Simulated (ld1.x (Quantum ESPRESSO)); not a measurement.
**Building the RRKJ potential for osmium (PBE, fully relativistic).**

osmium (Os), norm-conserving RRKJ (Kleinman–Bylander form), made with ld1.x (Quantum ESPRESSO) 7.5 (PBE, fully relativistic). Core [Kr] 4d10 4f14, reference 5s2 5p6 5d6 6s2 6p0. Waves: 5s (bound): rc 0.50 bohr; 5p (bound): rc 2.05 bohr; 5d (bound): rc 1.65 bohr. Local part: all-electron potential smoothed inside 0.90 bohr (lloc = -1). Core correction: a·sin(br)/r model core, default radius (core density twice the valence density). rho0 = 0.001.

Open shells are filled in proportion to 2j + 1 (rel_dist='average').

Occupied shells without a wave of their own: 6s. They enter only through the test configuration that unscreens the potential, and ld1.x also counts them in the model core charge.

**Question.** Does this generation succeed?

**Answer.** No. ld1.x (Quantum ESPRESSO) 7.5 stopped with "compute_phi: phi has nodes before r_c": the RRKJ expansion in Bessel functions gave a pseudo-wave with a node inside its radius. The 5s radius of 0.50 bohr lies inside the outermost node of the all-electron wave at 0.51 bohr. Before that it printed "This function has    2 nodes for 0 < r <    0.506".

Time and hardware: the calculation behind this lasted 0.19 s of wall time on one thread (processor not recorded).
